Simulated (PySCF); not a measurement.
Ranking problems on computed properties.

Each SMILES stands for a single optimised conformer of the isolated species (atoms past krypton carry core potentials, spin–orbit coupling is left out); the electronic structure was computed with PySCF and density fitting.

The conformers computed, where there is a choice (atom-mapped SMILES and torsion angles):
- `[CH3:1][CH:2]([CH3:3])[CH2:4][CH:5]=[Se:6]`: C1–C2–C4–C5 -62°, C2–C4–C5–Se6 -116°
- `[CH2:1]=[CH:2][CH2:3][C@@H:4]([CH3:5])[SeH:6]`: C1–C2–C3–C4 -115°, C2–C3–C4–C5 174°, H–Se6–C4–C3 178°
- `[CH2:1]=[C:2]([CH3:3])[CH2:4][Se:5][CH3:6]`: C1–C2–C4–Se5 104°, C2–C4–Se5–C6 160°
- `[CH3:1][CH2:2]/[CH:3]=[CH:4]\[Se:5][CH3:6]`: C1–C2–C3–C4 -119°, C3–C4–Se5–C6 178°
- `[CH3:1][Se:2][C@@H:3]1[CH2:4][C@@H:5]1[CH3:6]`: C1–Se2–C3–C4 -68°
- `[F:1][CH:2]([F:3])[C@@H:4]1[CH2:5][C@H:6]([F:7])[SiH2:8]1`: F1–C2–C4–C5 -69°

The conformers of `CC(=O)O[Si@@H]1CCCO1` aren't listed.

Question: Rank by HOMO energy, highest first (wB97X-D/def2-SVPD at PBE0-D3(BJ)/def2-SVP geometries).
A. `[C@H]([SeH])(CC=C)C`
B. `CC(C)CC=[Se]`
C. `[O]=[Ru](=[O])(=[O])=[S]`
D. `C[N](C)(C)->[In]([Cl])([Cl])[Cl]`
E. `[BH2-]([AsH3+])C`
F. `P->[Si](<-P)(Cl)(Cl)(Cl)Cl`

Answer: B (-7.99 eV), A (-8.33 eV), F (-9.75 eV), E (-9.96 eV), D (-10.61 eV), C (-10.74 eV).

By how much do the two ends of that ranking differ?

By 2.75 eV, between `CC(C)CC=[Se]` and `[O]=[Ru](=[O])(=[O])=[S]`.

Question: Rank by smallest rotational constant, lowest first (PBE0-D3(BJ)/def2-SVP).
A. `C(C(C)=C)[Se]C`
B. `C[BH2-][AsH3+]`
C. `P->[Si](<-P)(Cl)(Cl)(Cl)Cl`
D. `FC(C#[O+])F`
E. `F[C@@H]1[SiH2][C@H](C(F)F)C1`
F. `CC/C=C\[Se]C`
G. `[Se]([C@@H]1C[C@@H]1C)C`

Answer: C (0.663 GHz), F (0.953 GHz), E (1.059 GHz), A (1.151 GHz), G (1.280 GHz), D (2.950 GHz), B (3.072 GHz).

By how much do the two ends of that ranking differ?

By 2.409 GHz, between `C[BH2-][AsH3+]` and `P->[Si](<-P)(Cl)(Cl)(Cl)Cl`.

Question: Rank by lowest singlet excitation, highest first (TDDFT wB97X-D/def2-SVPD at PBE0-D3(BJ)/def2-SVP geometries).
A. `CC(C)CC=[Se]`
B. `[O]=[Ru](=[O])(=[O])=[S]`
C. `C[N](C)(C)->[In]([Cl])([Cl])[Cl]`
D. `C[BH2-][AsH3+]`
E. `C=CC[C@@H](C)[SeH]`

Answer: D (7.40 eV), C (5.81 eV), E (4.87 eV), A (2.07 eV), B (1.88 eV).

By how much do the two ends of that ranking differ?

By 5.52 eV, between `C[BH2-][AsH3+]` and `[O]=[Ru](=[O])(=[O])=[S]`.

Question: Rank by static isotropic polarisability, lowest first (wB97X-D/def2-SVPD at PBE0-D3(BJ)/def2-SVP geometries).
A. `CC(C)CC=[Se]`
B. `C[BH2-][AsH3+]`
C. `[O]=[Ru](=[O])(=[O])=[S]`
D. `P->[Si](<-P)(Cl)(Cl)(Cl)Cl`

Answer: B (65.3 au), C (68.7 au), A (91.7 au), D (137.5 au).

Question: Rank by vertical ionisation energy, highest first (ΔSCF CAM-B3LYP/def2-SVPD at PBE0-D3(BJ)/def2-SVP geometries).
A. `C=C(C)C[Se]C`
B. `CC(=O)O[Si@@H]1CCCO1`
C. `CC/C=C\[Se]C`
D. `C([C@@H]1C[C@H](F)[SiH2]1)(F)F`

Answer: D (10.52 eV), B (10.27 eV), A (8.21 eV), C (7.78 eV).

Give the two extremes of that set in kJ/mol.

`CC/C=C\[Se]C`: 751 kJ/mol; `FC(F)[C@@H]1C[C@H](F)[SiH2]1`: 1015 kJ/mol.

Question: Rank by lowest triplet excitation (Tamm–Dancoff), lowest first (TDA wB97X-D/def2-SVPD at PBE0-D3(BJ)/def2-SVP geometries).
A. `[O]=[Ru](=[O])(=[O])=[S]`
B. `CC(C)CC=[Se]`
C. `C[N](C)(C)->[In]([Cl])([Cl])[Cl]`
D. `P->[Si](<-P)(Cl)(Cl)(Cl)Cl`
E. `C[BH2-][AsH3+]`
F. `C=CC[C@@H](C)[SeH]`

Answer: A (1.39 eV), B (1.64 eV), F (4.45 eV), D (4.80 eV), C (5.50 eV), E (6.79 eV).

By how much do the two ends of that ranking differ?

By 5.40 eV, between `C[BH2-][AsH3+]` and `[O]=[Ru](=[O])(=[O])=[S]`.

Wall time of the runs: PBE0-D3(BJ)/def2-SVP geometry optimisation (7 runs, 6 to 16 atoms), 22 s to 2.8 min each; TDDFT wB97X-D/def2-SVPD (6 runs, 5 to 17 atoms), 35 s to 2.5 min each; TDDFT CAM-B3LYP/def2-SVPD (4 runs, 15 to 19 atoms), 1.8 to 8 min each. They ran on one thread of various AMD EPYC and Arm Neoverse processors (where recorded). This isn't a like-for-like benchmark. Some hosts were shared with other jobs, which can slow a run.
